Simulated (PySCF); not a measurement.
PySCF input (MN15/def2-TZVPD):

```python
from pyscf import gto, scf, dft

mol = gto.M(
    atom='''
    Al   -0.09986280   -0.13040329    0.16035459
    H     1.29902809    0.23450594    0.81841256
    H    -0.16868356    1.06853116   -1.28130801
    H     0.16787192    0.39220571   -1.62171419
    ''',
    basis='def2-tzvpd',
    charge=0,
    spin=2,
    verbose=4,
)

mf = dft.UKS(mol, xc='mn15').density_fit(auxbasis='def2-universal-jkfit')
mf.grids.level = 4
mf.conv_tol = 1e-9
mf.max_cycle = 100
mf.max_memory = 1500
mf.kernel()
if not mf.converged:
    mf = mf.newton()
    mf.kernel(mf.make_rdm1())
for _ in range(2):
    mo, _, stable, _ = mf.stability(return_status=True)
    if stable:
        break
    mf.kernel(mf.make_rdm1(mo, mf.mo_occ))
mf.analyze()
```

Output from the last SCF cycle on, cut off partway through the spin populations:

```
Extra cycle  E= -243.993303710386  delta_E= -1.36e-12  |g|= 4.42e-07  |ddm|= 3.79e-06
converged SCF energy = -243.993303710386  <S^2> = 2.0015302  2S+1 = 3.00102
uhf_internal: lowest eigs of H = [0.20068957 0.2586511  0.2916333 ]
<class 'pyscf.df.df_jk.DFUKS'> wavefunction is stable in the internal stability analysis
**** SCF Summaries ****
Total Energy =                        -243.993303710385561
Nuclear Repulsion Energy =              12.695140530242870
One-electron Energy =                 -363.473357050012567
Two-electron Energy =                  106.784912809384110
Two-electron Coulomb Energy =          126.344589415404727
DFT Exchange-Correlation Energy =      -19.559676606020616
HOMO-LUMO gap [eV] =                     2.529809053690022
**** MO energy ****
                             alpha | beta                alpha | beta
MO #1   energy= -55.2674536058003  | -55.2641375559745  occ= 1 | 1
MO #2   energy= -4.07691133689364  | -4.07197881862716  occ= 1 | 1
MO #3   energy= -2.76172865203457  | -2.7587190134914   occ= 1 | 1
MO #4   energy= -2.76045603053738  | -2.75281622966926  occ= 1 | 1
MO #5   energy= -2.75676334549781  | -2.75210141116092  occ= 1 | 1
MO #6   energy= -0.587541716104329 | -0.565107039571769 occ= 1 | 1
MO #7   energy= -0.398620281029876 | -0.372991615638103 occ= 1 | 1
MO #8   energy= -0.248000379248927 | -0.0870074334574937 occ= 1 | 0
MO #9   energy= -0.179976202186534 | -0.0391044010461332 occ= 1 | 0
MO #10  energy= 0.000336872646876429 | 0.0379946961536994 occ= 0 | 0
MO #11  energy= 0.0296913608927487 | 0.0729375925739963 occ= 0 | 0
MO #12  energy= 0.0310630034290613 | 0.0738894316827123 occ= 0 | 0
MO #13  energy= 0.0423060392849059 | 0.0820173716443197 occ= 0 | 0
MO #14  energy= 0.0786783182626431 | 0.126952102624427  occ= 0 | 0
MO #15  energy= 0.0824245832371744 | 0.13632269146886   occ= 0 | 0
MO #16  energy= 0.107658798710665  | 0.137296302823523  occ= 0 | 0
MO #17  energy= 0.133291667079121  | 0.158745545705876  occ= 0 | 0
MO #18  energy= 0.1416727990209    | 0.165689451469074  occ= 0 | 0
MO #19  energy= 0.156904780022915  | 0.174557956985483  occ= 0 | 0
MO #20  energy= 0.158173983243343  | 0.188345663805944  occ= 0 | 0
MO #21  energy= 0.167826007535693  | 0.225762599863289  occ= 0 | 0
MO #22  energy= 0.218160618822759  | 0.242627902931106  occ= 0 | 0
MO #23  energy= 0.23595461047401   | 0.266017764097962  occ= 0 | 0
MO #24  energy= 0.243662015891173  | 0.281848855088016  occ= 0 | 0
MO #25  energy= 0.264066922986553  | 0.300256995159083  occ= 0 | 0
MO #26  energy= 0.264102376423704  | 0.313790140926929  occ= 0 | 0
MO #27  energy= 0.272337871358993  | 0.315247215411337  occ= 0 | 0
MO #28  energy= 0.288642448450101  | 0.329238160354596  occ= 0 | 0
MO #29  energy= 0.299673900168058  | 0.345515393350256  occ= 0 | 0
MO #30  energy= 0.333414762895922  | 0.38657548777956   occ= 0 | 0
MO #31  energy= 0.341542401233243  | 0.394790606050844  occ= 0 | 0
MO #32  energy= 0.380883082224574  | 0.41391812790293   occ= 0 | 0
MO #33  energy= 0.38659156233452   | 0.415330708000244  occ= 0 | 0
MO #34  energy= 0.401103422838773  | 0.435171696590455  occ= 0 | 0
MO #35  energy= 0.435873959270445  | 0.483479462403042  occ= 0 | 0
MO #36  energy= 0.483679090974908  | 0.485422162106227  occ= 0 | 0
MO #37  energy= 0.504741829162525  | 0.526025833773515  occ= 0 | 0
MO #38  energy= 0.563788875615149  | 0.600291056045382  occ= 0 | 0
MO #39  energy= 0.680068879732273  | 0.68520141183069   occ= 0 | 0
MO #40  energy= 0.711822705295885  | 0.815310434244736  occ= 0 | 0
MO #41  energy= 0.725222905777072  | 0.834295759483151  occ= 0 | 0
MO #42  energy= 0.738214546413795  | 0.843244655304026  occ= 0 | 0
MO #43  energy= 0.747735337656902  | 0.862776295639655  occ= 0 | 0
MO #44  energy= 0.755244692812025  | 0.866616392553256  occ= 0 | 0
MO #45  energy= 0.771279493465683  | 0.879218445179021  occ= 0 | 0
MO #46  energy= 0.778393110912248  | 0.892954054584035  occ= 0 | 0
MO #47  energy= 0.788178972965792  | 0.921789073664945  occ= 0 | 0
MO #48  energy= 0.810920965562746  | 0.945917355497755  occ= 0 | 0
MO #49  energy= 0.875288550647307  | 0.973879764793439  occ= 0 | 0
MO #50  energy= 0.887655799669417  | 1.02296023091124   occ= 0 | 0
MO #51  energy= 0.942286123455057  | 1.03760755846533   occ= 0 | 0
MO #52  energy= 1.50670317688574   | 1.47977702018802   occ= 0 | 0
MO #53  energy= 1.58665145591251   | 1.56013059018215   occ= 0 | 0
MO #54  energy= 1.67654013305633   | 1.69936073879171   occ= 0 | 0
MO #55  energy= 1.758015343234     | 1.79224681464985   occ= 0 | 0
MO #56  energy= 1.85972603763032   | 1.88655508690846   occ= 0 | 0
MO #57  energy= 1.88878540553407   | 1.93011302403783   occ= 0 | 0
MO #58  energy= 1.92225088471599   | 1.93623761564655   occ= 0 | 0
MO #59  energy= 1.95143476182637   | 2.01804623669058   occ= 0 | 0
MO #60  energy= 2.16707486613505   | 2.20104830094518   occ= 0 | 0
MO #61  energy= 2.17813921589829   | 2.21676039029186   occ= 0 | 0
MO #62  energy= 2.31143055786888   | 2.32982960418098   occ= 0 | 0
MO #63  energy= 2.44626827734413   | 2.39255850760428   occ= 0 | 0
MO #64  energy= 2.70004693046905   | 2.65457036683814   occ= 0 | 0
MO #65  energy= 2.78359903061952   | 2.72332994960895   occ= 0 | 0
MO #66  energy= 3.03688043821356   | 2.99509618577866   occ= 0 | 0
MO #67  energy= 6.8765664355999    | 6.89567997436601   occ= 0 | 0
MO #68  energy= 8.83910208592053   | 8.91472927561269   occ= 0 | 0
MO #69  energy= 8.94146655833747   | 8.99735226655238   occ= 0 | 0
MO #70  energy= 9.04659191403064   | 9.06098488694752   occ= 0 | 0

To work with the spin densities directly, `use mulliken_meta_spin()` only printing them here.

 ** Mulliken spin pop alpha/beta on meta-lowdin orthogonal AOs **
 ** Mulliken Spin Density (per AO)  **
spin_pop of  0 Al 1s        0.00001
spin_pop of  0 Al 2s       -0.00002
spin_pop of  0 Al 3s        0.43235
spin_pop of  0 Al 4s        0.00048
spin_pop of  0 Al 5s        0.00007
spin_pop of  0 Al 6s        0.00029
spin_pop of  0 Al 2px      -0.00002
spin_pop of  0 Al 2py      -0.00003
spin_pop of  0 Al 2pz      -0.00002
spin_pop of  0 Al 3px       0.52219
spin_pop of  0 Al 3py       0.65097
spin_pop of  0 Al 3pz       0.14671
spin_pop of  0 Al 4px       0.00082
spin_pop of  0 Al 4py       0.00030
spin_pop of  0 Al 4pz       0.00055
spin_pop of  0 Al 5px       0.00014
spin_pop of  0 Al 5py       0.00030
spin_pop of  0 Al 5pz       0.00029
spin_pop of  0 Al 6px       0.00006
spin_pop of  0 Al 6py       0.00009
spin_pop of  0 Al 6pz       0.00002
spin_pop of  0 Al 3dxy      0.00079
spin_pop of  0 Al 3dyz      0.00333
spin_pop of  0 Al 3dz^2     0.00435
spin_pop of  0 Al 3dxz      0.00098
spin_pop of  0 Al 3dx2-y2    0.00127
spin_pop of  0 Al 4dxy      0.00003
spin_pop of  0 Al 4dyz      0.00008
spin_pop of  0 Al 4dz^2     0.00017
```
